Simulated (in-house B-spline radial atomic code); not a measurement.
Orbital energies and mean radii along the 4-electron series, configuration [He] 2s2. The effective charge is n√(-2ε), a non-relativistic measure. Computed with a B-spline radial code for spherical atoms: Dirac-Hartree-Fock, average of the configuration, finite nuclei.

```tsv
ion	Z	energy of 2s1/2 (Eh)	mean radius of 2s1/2 (bohr)	energy of 1s1/2 (Eh)	mean radius of 1s1/2 (bohr)	effective charge of 2s1/2
Po80+	84	-957.32	0.062187	-3837.01	0.015466	87.513
At81+	85	-984.69	0.061166	-3942.3	0.015217	88.756
Rn82+	86	-1012.61	0.060165	-4049.42	0.014973	90.005
Fr83+	87	-1041.13	0.059183	-4158.73	0.014733	91.264
Ra84+	88	-1070.25	0.058218	-4270.11	0.014498	92.531
Ac85+	89	-1100	0.05727	-4383.73	0.014266	93.808
Th86+	90	-1130.34	0.056341	-4499.31	0.014039	95.093
Pa87+	91	-1161.38	0.055425	-4617.41	0.013815	96.39
U88+	92	-1193.01	0.054528	-4737.4	0.013596	97.694
Np89+	93	-1225.42	0.053642	-4860.21	0.013378	99.012
Pu90+	94	-1258.43	0.052774	-4984.9	0.013166	100.34
Am91+	95	-1292.21	0.051919	-5112.33	0.012956	101.67
Cm92+	96	-1326.78	0.051074	-5242.52	0.012748	103.03
Bk93+	97	-1362.09	0.050244	-5375.09	0.012544	104.39
Cf94+	98	-1398.16	0.049427	-5510.24	0.012344	105.76
Es95+	99	-1435.07	0.048621	-5648.18	0.012145	107.15
Fm96+	100	-1472.79	0.047827	-5788.82	0.01195	108.55
Md97+	101	-1511.4	0.047044	-5932.43	0.011757	109.96
No98+	102	-1550.9	0.046271	-6079.01	0.011566	111.39
Lr99+	103	-1591.29	0.04551	-6228.45	0.011378	112.83
Rf100+	104	-1632.68	0.044757	-6381.21	0.011192	114.29
```

(1) How does the screening of 2s1/2 change?

Results:

(1) Z less the effective charge goes from -3.51 at Z = 84 to -10.29 at Z = 104; as the effective charge is taken from the energy by the non-relativistic formula, relativistic binding enters this too.

Timing: 21 timed runs behind this took 0.12 to 0.33 s of wall time each (median 0.18 s), on one thread (processor not recorded).
